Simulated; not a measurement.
Rg, configuration [Rn] 5f14 6d10 7s1 (a chosen configuration; the ground configuration is not known). Method: scalar-relativistic Kohn-Sham, SCAN, spin-polarised, spherical densities, finite nucleus; open shells are filled with parallel spins first (spin-orbit coupling, left out, can overturn this in heavy ions); meta-GGA in the generalised Kohn-Sham scheme; Fermi nuclear charge, rms radius 6.05 fm (estimated from 0.836 A^(1/3) + 0.57 fm); computed with a radial shooting solver on a logarithmic mesh with Libxc functionals.

X-ray form factor f0, the Fourier transform of the density (f0(0) = 111):

sin(theta)/lambda (1/angstrom)  f0 (electrons)
0.05                                   109.607
0.1                                    105.888
0.15                                   100.837
0.2                                     95.348
0.25                                    89.951
0.3                                     84.872
0.4                                     75.861
0.5                                     68.262
0.6                                     61.828
0.8                                     51.638
1                                       44.107
1.25                                    37.291
1.5                                     32.242
2                                       24.472

Run time: the run behind this needed 0.34 s of wall time on one thread of Arm Neoverse V2. The host was shared with other jobs.
